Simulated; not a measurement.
The numbers below are computed, except where a source is named.
All-electron atom: P III in [Ne] 3s2 3p1. Level of theory: scalar-relativistic Kohn-Sham, r2SCAN, spin-polarised, spherical densities, finite nucleus; open shells are filled with parallel spins first; meta-GGA in the generalised Kohn-Sham scheme; Fermi nuclear charge, rms radius 3.1889 fm (a radial shooting solver on a logarithmic mesh with Libxc functionals).

Unscreened Slater integrals over Kohn-Sham orbitals (eV). They are taken over the spin-up orbitals. Empty in this configuration: 3d.

F0(3p,3p): 12.501
F2(3p,3p): 6.4385
F0(3p,3s): 13.168
G1(3p,3s): 8.8316
F0(3p,2p): 16.867
F2(3p,2p): 2.8240
G0(3p,2p): 1.1510
G2(3p,2p): 1.1307
F0(3p,2s): 16.702
G1(3p,2s): 0.89101
F0(3p,3d): 10.796
F2(3p,3d): 5.2774
G1(3p,3d): 6.6357
G3(3p,3d): 4.0074
F0(3s,3s): 13.967
F0(3s,2p): 18.447
G1(3s,2p): 1.3342
F0(3s,2s): 18.317
G0(3s,2s): 1.0653
F0(3s,3d): 11.232
G2(3s,3d): 4.8897
F0(2p,2p): 51.722
F2(2p,2p): 23.859
F0(2p,2s): 49.311
G1(2p,2s): 29.352
F0(2p,3d): 12.962
F2(2p,3d): 1.5270
G1(2p,3d): 0.79106
G3(2p,3d): 0.44106
F0(2s,2s): 47.736
F0(2s,3d): 12.959
G2(2s,3d): 0.60722
F0(3d,3d): 9.6295
F2(3d,3d): 4.7641
F4(3d,3d): 3.0357

Derived for the open shells (J is the average intra-shell exchange parameter used in DFT+U). 3p: J = F2/5 = 1.288 eV.

Timing: the run behind this needed 0.12 s (wall time) on one thread (processor not recorded).
